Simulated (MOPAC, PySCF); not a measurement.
[Ta(F)4(CH3)], neutral singlet in the gas phase. 

Cartesian coordinates (Å):
```xyz
9

Ta    -0.0119    -0.0278    -0.0344
F     -0.0508    -1.2205     1.4455
F      0.0582     1.2080    -1.4762
F     -1.5549     0.8259     0.6144
F      1.8272     0.2362     0.2500
C     -0.4386    -1.6501    -1.3561
H     -1.3230    -2.2081    -0.9817
H      0.4324    -2.3418    -1.3475
H     -0.6216    -1.3069    -2.3932
```
Charge 0, multiplicity 1.

All levels are single points at this geometry (PBE-D3(BJ)/def2-SVP); Pople sets use spherical d functions. Orbital energies aren't observables, and empty levels follow the basis.

SVWN5/6-31G* (LANL2DZ on Ta) in PySCF gives gap (eV) = 4.76.

Problem. Estimate the gap (eV) from each of these levels: B3LYP-D3(BJ)/def2-TZVP in PySCF; TPSSh-D3(BJ)/def2-TZVP in PySCF; B3LYP/6-31G* (LANL2DZ on Ta) in PySCF; B3LYP/LANL2DZ in PySCF; BP86/6-31G* (LANL2DZ on Ta) in PySCF; M06-2X/6-31G* (LANL2DZ on Ta) in PySCF; HF/6-31G* (LANL2DZ on Ta) in PySCF; PM7 in MOPAC.

Solution. 
```csv
level,gap (eV)
B3LYP-D3(BJ)/def2-TZVP in PySCF,6.72
TPSSh-D3(BJ)/def2-TZVP in PySCF,5.97
B3LYP/6-31G* (LANL2DZ on Ta) in PySCF,6.58
B3LYP/LANL2DZ in PySCF,6.39
BP86/6-31G* (LANL2DZ on Ta) in PySCF,4.80
M06-2X/6-31G* (LANL2DZ on Ta) in PySCF,9.40
HF/6-31G* (LANL2DZ on Ta) in PySCF,14.19
PM7 in MOPAC,9.33
```
